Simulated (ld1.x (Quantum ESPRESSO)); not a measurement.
# What one change does to a pseudopotential (polonium, TM)

```json
{
  "Element": "polonium (Po)",
  "Generator": "ld1.x (Quantum ESPRESSO) 7.5",
  "Type": "norm-conserving Troullier–Martins (Kleinman–Bylander form)",
  "Functional": "PBE",
  "Relativity": "scalar-relativistic",
  "Frozen core": "[Xe] 4f14 5d10",
  "Valence charge": "6",
  "Reference configuration": "6s2 6p4",
  "Partial waves": "6s (bound): rc 1.50 bohr; 6p (bound): rc 2.10 bohr",
  "Local potential": "the p channel",
  "Core correction": "a·sin(br)/r model core, default radius (core density twice the valence density)"
}
```

Change: all radii but the core radius scaled by about 1.29 (s 1.94, p 2.70 bohr).

Cutoffs: the cutoffs (Ry, on a coarse ladder) from which the occupation-weighted sum of valence levels, in a spherical-Bessel basis at the reference potential, stays within 10 and 1 mRy of its value at 400 Ry; they do not see the model core or the augmentation charge, which bear on the density cutoff. Errors are all-electron minus pseudo energies relative to the spin-unpolarised reference configuration.

How do hardness, ghosts and transferability respond?

The potential gets softer (60 Ry and 140 Ry → 30 Ry and 50 Ry); of the 7 tests that both files solve, the error grows in 0 and shrinks in 2 by more than 15 % and 0.3 meV (median size 50.3 → 48.6 meV); neither file shows a bound ghost. A larger radius leaves more room for a smooth pseudo-wave, so fewer plane waves are needed.

```tsv
quantity	base	changed
cutoff, loose	60 Ry	30 Ry
cutoff, tight	140 Ry	50 Ry
loose cutoff by channel (10 mRy a level)	s 40 Ry, p 10 Ry	s 25 Ry, p 8 Ry
bound ghosts	none	none
error for 6s2 6p3, meV [ΔE 9.21 eV]	-9.2	-8.4
error for 6s2 6p2, meV [ΔE 26.20 eV]	-50	-49
error for 6s2 6p1, meV [ΔE 51.71 eV]	-168	-172
error for 6s2 6p3.5, meV [ΔE 3.69 eV]	-2.5	-2.3
error for 6s0 6p6, meV [ΔE 23.23 eV]	-146	-85
error for 6s1 6p5, meV [ΔE 11.46 eV]	-36	-22
error for 6s2 6p0, meV [ΔE 86.31 eV]	-426	-464
```

Time and hardware: of two timed runs behind this, the shorter took 1.5 s of wall time and the longer 2.1 s, on one thread (processor not recorded).
